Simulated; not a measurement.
Gas-phase electronic energies from the program, PBE0-D4/def2-TZVP geometries. CCSD(T)/CBS is the MP2 limit (def2-TZVPP, def2-QZVPP) plus CCSD(T) − MP2 in def2-TZVPP, frozen cores. This one scheme is used for every species. Functionals use def2-TZVPP. One conformer a species, not always the lowest.

`FCC(=S)S` + `OBF` → `FBOCF` + `S=CS`  (substitution at a C–C bond)

CCSD(T)/CBS gives +39.4 kJ/mol.

Problem. Another level gave +33.6 kJ/mol. Which?
A. PBE0-D4/def2-TZVPP
B. ωB97X-V/def2-TZVPP
C. BLYP/def2-TZVPP
D. LDA (SPW92)/def2-TZVPP

Solution. B. ωB97X-V 33.6, PBE0-D4 38.8, LDA (SPW92) 44.6, BLYP 29.0 kJ/mol.

Largest T1 diagnostic among the species: 0.018.

At CCSD(T), def2-SVP lies −8.3 kJ/mol from the extrapolated value and def2-TZVPP −5.3 kJ/mol. In def2-TZVPP, CCSD(T) changes the Hartree–Fock value by +17.1 kJ/mol (the triples alone add +2.9 kJ/mol) and MP2 changes it by +24.7 kJ/mol. Leaving LDA and LC-ωPBE aside and taking each functional with its dispersion term where it has one, the values, not all of them listed here, spread over 8.9 kJ/mol, from BHLYP-D4 to revPBE-D4. LDA lies +7.6 kJ/mol from PBE without D4.

CCSD(T)/CBS has its own doubt, a few kJ/mol and more with outer-core shells, so smaller differences from it don't rank the levels.

Wall times of runs on species here (5 to 8 atoms): revPBE-D4/def2-TZVPP single point (4 runs), 1.1 to 3.4 s each; PBE0-D4/def2-TZVP vibrational analysis (4 runs), 33 s to 2.9 min each. They ran on 2 threads of various Arm Neoverse processors (where recorded). Some hosts were shared, so the times are rough. The program was a development build.
